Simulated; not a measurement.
CH5AlClF, singlet: a trajectory.

Input (in.yaml):

```yaml
crystal:
  periodic: [false, false, false]
  atoms:
    - {symbol: Al, position_ang: [-0.584842, 0.282524, -0.290273]}
    - {symbol: Cl, position_ang: [1.229466, 0.846456, -1.942438]}
    - {symbol: C, position_ang: [0.150055, -0.978359, 0.976952]}
    - {symbol: F, position_ang: [-1.885107, -0.075758, -1.244486]}
    - {symbol: H, position_ang: [0.586162, 1.737634, -1.113674]}
    - {symbol: H, position_ang: [-0.382316, 1.899050, -0.092969]}
    - {symbol: H, position_ang: [0.261901, -1.966648, 0.523116]}
    - {symbol: H, position_ang: [1.130168, -0.656479, 1.337917]}
    - {symbol: H, position_ang: [-0.505388, -1.088520, 1.846054]}
basis:
  gaussian: {orbitals: def2-SVP}
hamiltonian: {xc: {name: BLYP}, dispersion: d4}
md: {n_steps: 30, timestep: 0.5, temperature: 500, ensemble: nvt_langevin, seed: 673, friction: 0.01, initial_velocities: maxwell_boltzmann}
```

Launched with

```bash
dft run in.yaml --threads 4 --pin off --events-out ev --progress --plain --max-ram 9574MiB
```

What the program printed:

```
Functional definition: BLYP
  name "BLYP"
  cite "Becke, Phys. Rev. A 38, 3098 (1988) doi:10.1103/PhysRevA.38.3098"
  cite "Lee, Yang & Parr, Phys. Rev. B 37, 785 (1988) doi:10.1103/PhysRevB.37.785"
  parameter beta = 0.0042
  parameter a = 0.04918
  parameter b = 0.132
  parameter c = 0.2533
  parameter d = 0.349
  exchange = b88_x(beta = beta)
  correlation = lyp_c(a = a, b = b, c = c, d = d)
984 factors; their error is unknown
mean field evaluation 1: about -22936.1736 eV, gradient 6.9e1 eV
mean field evaluation 2: about -22909.1536 eV, gradient 1.2e2 eV
mean field evaluation 4: about -22946.6597 eV, gradient 1.2e1 eV
mean field evaluation 8: about -22946.9461 eV, gradient 1.4e-1 eV
mean field evaluation 16: about -22946.8964 eV, gradient 9.0e-5 eV
mean field -22946.89639577 eV, -843.2828885793 hartree, gradient 2.1e-5 eV, S^2 0.000000; 0 other end points of the search recorded, 0 dependent functions left out
the calculation of the forces begins
reference -22946.89672377 eV, -843.2829006332 hartree; 25, 25 occupied and 64, 64 virtual orbitals, 984 factors
md step     0: t =     0.00 fs  T =   444.4 K  F+E_penalty+E_count = -22947.23813809 eV  E_kin = 0.517040 eV  (27 SCF iters)
md step     1: t =     0.50 fs  T =   425.6 K  F+E_penalty+E_count = -22947.22248032 eV  E_kin = 0.495088 eV  (28 SCF iters, 3 dispersion substeps)
md step     2: t =     1.00 fs  T =   402.5 K  F+E_penalty+E_count = -22947.19496977 eV  E_kin = 0.468242 eV  (28 SCF iters, 3 dispersion substeps)
md step     3: t =     1.50 fs  T =   391.9 K  F+E_penalty+E_count = -22947.16590892 eV  E_kin = 0.455940 eV  (28 SCF iters, 3 dispersion substeps)
md step     4: t =     2.00 fs  T =   379.3 K  F+E_penalty+E_count = -22947.14304553 eV  E_kin = 0.441250 eV  (29 SCF iters, 3 dispersion substeps)
md step     5: t =     2.50 fs  T =   361.2 K  F+E_penalty+E_count = -22947.13198322 eV  E_kin = 0.420248 eV  (29 SCF iters, 3 dispersion substeps)
md step     6: t =     3.00 fs  T =   347.6 K  F+E_penalty+E_count = -22947.14057954 eV  E_kin = 0.404400 eV  (28 SCF iters, 3 dispersion substeps)
md step     7: t =     3.50 fs  T =   349.7 K  F+E_penalty+E_count = -22947.16262153 eV  E_kin = 0.406822 eV  (29 SCF iters, 3 dispersion substeps)
md step     8: t =     4.00 fs  T =   337.7 K  F+E_penalty+E_count = -22947.18400816 eV  E_kin = 0.392831 eV  (29 SCF iters, 3 dispersion substeps)
md step     9: t =     4.50 fs  T =   358.3 K  F+E_penalty+E_count = -22947.19391090 eV  E_kin = 0.416767 eV  (30 SCF iters, 3 dispersion substeps)
md step    10: t =     5.00 fs  T =   349.0 K  F+E_penalty+E_count = -22947.18857261 eV  E_kin = 0.405994 eV  (30 SCF iters, 3 dispersion substeps)
md step    11: t =     5.50 fs  T =   323.1 K  F+E_penalty+E_count = -22947.16883159 eV  E_kin = 0.375821 eV  (30 SCF iters, 3 dispersion substeps)
md step    12: t =     6.00 fs  T =   296.2 K  F+E_penalty+E_count = -22947.14159440 eV  E_kin = 0.344570 eV  (30 SCF iters, 3 dispersion substeps)
md step    13: t =     6.50 fs  T =   296.7 K  F+E_penalty+E_count = -22947.11561537 eV  E_kin = 0.345112 eV  (29 SCF iters, 3 dispersion substeps)
md step    14: t =     7.00 fs  T =   303.0 K  F+E_penalty+E_count = -22947.09837499 eV  E_kin = 0.352525 eV  (30 SCF iters, 3 dispersion substeps)
md step    15: t =     7.50 fs  T =   293.4 K  F+E_penalty+E_count = -22947.09414491 eV  E_kin = 0.341337 eV  (30 SCF iters, 3 dispersion substeps)
md step    16: t =     8.00 fs  T =   351.8 K  F+E_penalty+E_count = -22947.10563120 eV  E_kin = 0.409309 eV  (29 SCF iters, 3 dispersion substeps)
md step    17: t =     8.50 fs  T =   370.0 K  F+E_penalty+E_count = -22947.12965817 eV  E_kin = 0.430473 eV  (29 SCF iters, 3 dispersion substeps)
md step    18: t =     9.00 fs  T =   391.3 K  F+E_penalty+E_count = -22947.16132519 eV  E_kin = 0.455245 eV  (29 SCF iters, 3 dispersion substeps)
md step    19: t =     9.50 fs  T =   414.1 K  F+E_penalty+E_count = -22947.19581181 eV  E_kin = 0.481763 eV  (31 SCF iters, 3 dispersion substeps)
md step    20: t =    10.00 fs  T =   449.3 K  F+E_penalty+E_count = -22947.22471862 eV  E_kin = 0.522682 eV  (31 SCF iters, 3 dispersion substeps)
md step    21: t =    10.50 fs  T =   471.4 K  F+E_penalty+E_count = -22947.24202087 eV  E_kin = 0.548412 eV  (30 SCF iters, 3 dispersion substeps)
md step    22: t =    11.00 fs  T =   463.6 K  F+E_penalty+E_count = -22947.24687111 eV  E_kin = 0.539378 eV  (30 SCF iters, 3 dispersion substeps)
md step    23: t =    11.50 fs  T =   462.9 K  F+E_penalty+E_count = -22947.24270242 eV  E_kin = 0.538524 eV  (30 SCF iters, 3 dispersion substeps)
md step    24: t =    12.00 fs  T =   454.8 K  F+E_penalty+E_count = -22947.23723187 eV  E_kin = 0.529069 eV  (30 SCF iters, 3 dispersion substeps)
md step    25: t =    12.50 fs  T =   453.1 K  F+E_penalty+E_count = -22947.24328638 eV  E_kin = 0.527142 eV  (29 SCF iters, 3 dispersion substeps)
md step    26: t =    13.00 fs  T =   498.1 K  F+E_penalty+E_count = -22947.27193005 eV  E_kin = 0.579429 eV  (30 SCF iters, 3 dispersion substeps)
md step    27: t =    13.50 fs  T =   568.2 K  F+E_penalty+E_count = -22947.32577624 eV  E_kin = 0.660972 eV  (29 SCF iters, 3 dispersion substeps)
md step    28: t =    14.00 fs  T =   582.2 K  F+E_penalty+E_count = -22947.39590239 eV  E_kin = 0.677294 eV  (30 SCF iters, 3 dispersion substeps)
md step    29: t =    14.50 fs  T =   576.7 K  F+E_penalty+E_count = -22947.46759775 eV  E_kin = 0.670936 eV  (30 SCF iters, 3 dispersion substeps)
md step    30: t =    15.00 fs  T =   634.3 K  F+E_penalty+E_count = -22947.53312451 eV  E_kin = 0.737932 eV  (28 SCF iters, 3 dispersion substeps)
Total energy: -22947.53345908 eV, -843.3063002245 hartree
Atom 0 at    -0.479144     0.274776    -0.320663 Å, force     0.231612    -0.690959    -2.804090 eV/Å
Atom 1 at     1.245890     0.818624    -1.937388 Å, force    -0.563989    -0.491231     0.766300 eV/Å
Atom 2 at     0.088611    -0.910274     1.072493 Å, force    -0.412587    -0.260063    -0.420138 eV/Å
Atom 3 at    -1.873613    -0.089348    -1.268748 Å, force     0.672984     0.430509     0.836157 eV/Å
Atom 4 at     0.175928     1.955005    -0.843188 Å, force    -0.091376     0.188236    -0.065145 eV/Å
Atom 5 at    -0.497758     2.108129    -0.364231 Å, force    -0.281280     0.419335     0.558559 eV/Å
Atom 6 at     0.395801    -1.863293     0.578206 Å, force     0.076795     0.300443    -0.077026 eV/Å
Atom 7 at     0.918479    -0.505062     1.635419 Å, force     0.593402     0.126115     0.643539 eV/Å
Atom 8 at    -0.769949    -1.165076     1.700110 Å, force    -0.225561    -0.022385     0.561845 eV/Å
Dipole moment:    -0.026535     0.184046     0.720948 e Å

[the SCF lines of later steps are left out]
```

The run took about 21 s on 4 CPU threads of an Arm Neoverse V2 (shared host).
